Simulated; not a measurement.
Species: Ra XIII. Configuration: [Xe] 4f14 5d8 (the NIST ground configuration). All-electron calculation, scalar-relativistic Kohn-Sham, LDA (Slater exchange, VWN5 correlation), spin-polarised, spherical densities, finite nucleus; open shells are filled with parallel spins first (spin-orbit coupling, left out, can overturn this in heavy ions); Fermi nuclear charge, rms radius 5.7211 fm. Program: a radial shooting solver on a logarithmic mesh with Libxc functionals.

Radial electron density D(r) = 4 pi r^2 rho(r):

r (bohr),D(r) (e/bohr),spin D(r)
0.00169,34.62,-0.000155
0.001936,40.83,-0.000181
0.002218,47.83,-0.000211
0.002541,55.62,-0.000242
0.002911,64.13,-0.000276
0.003336,73.24,-0.000310
0.003821,82.73,-0.000345
0.004378,92.29,-0.000378
0.005016,101.5,-0.000407
0.005747,109.9,-0.000430
0.006584,117.0,-0.000445
0.007543,122.1,-0.000449
0.008642,124.9,-0.000437
0.009901,125.1,-0.000398
0.01134,123.0,-0.000312
0.013,119.1,-0.000127
0.01489,114.6,0.000261
0.01706,111.3,0.00106
0.01954,110.9,0.00268
0.02239,115.0,0.00583
0.02565,124.2,0.0117
0.02939,137.6,0.0221
0.03367,152.4,0.0397
0.03858,164.7,0.0679
0.04384,170.3,0.107
0.05023,167.6,0.165
0.05755,157.2,0.238
0.06593,144.0,0.320
0.07554,135.2,0.394
0.08654,136.2,0.437
0.09915,146.5,0.419
0.1136,158.6,0.327
0.1301,161.7,0.178
0.1491,149.7,0.0345
0.1708,126.4,-0.00817
0.1957,104.6,0.126
0.2242,96.20,0.423
0.2569,102.3,0.744
0.2943,112.0,0.882
0.3372,111.6,0.704
0.3863,96.13,0.305
0.4426,72.29,0.000508
0.5071,51.03,0.143
0.5809,38.62,0.850
0.6656,33.60,1.87
0.7625,30.58,2.73
0.8736,25.64,2.99
1.001,18.53,2.60
1.147,11.24,1.81
1.314,5.635,1.01
1.505,2.292,0.449
1.724,0.7386,0.153
1.976,0.1828,0.0393
2.263,0.03342,0.00728
2.593,0.004317,0.000937
2.971,0.0003736,0.0000796

D(r) has 4 maxima, at r = 0.00936, 0.0453, 0.126, 0.314 bohr, and minima at 0.0185, 0.0799, 0.224 bohr, inside which lie 1.85, 10.91, 30.11 electrons.

The run behind this took 0.28 s of wall time on one thread (processor not recorded).
